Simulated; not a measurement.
Removal energies from the uranium ion U7+, [Hg] 6p5, by Delta-SCF beside the eigenvalue of the level emptied. All-electron calculation, scalar-relativistic Kohn-Sham, r2SCAN, spin-polarised, spherical densities, finite nucleus; meta-GGA in the generalised Kohn-Sham scheme; Fermi nuclear charge, rms radius of each element as measured or else 0.836 A^(1/3) + 0.57 fm. Program: a radial shooting solver on a logarithmic mesh with Libxc functionals. Open shells are filled with parallel spins first.

removed from                  final configuration  Delta-SCF (eV)  -eigenvalue (eV)
6p                                       [Hg] 6p4          105.58            99.295
6s                         [Xe] 4f14 5d10 6s1 6p5          136.18            129.11
5d                          [Xe] 4f14 5d9 6s2 6p5          200.68            189.98
5p            [Kr] 4d10 4f14 5s2 5p5 5d10 6s2 6p5          313.56            301.86

Time and hardware: 5 timed runs behind this took 0.38 to 0.44 s of wall time each (median 0.39 s), on one thread (processor not recorded).
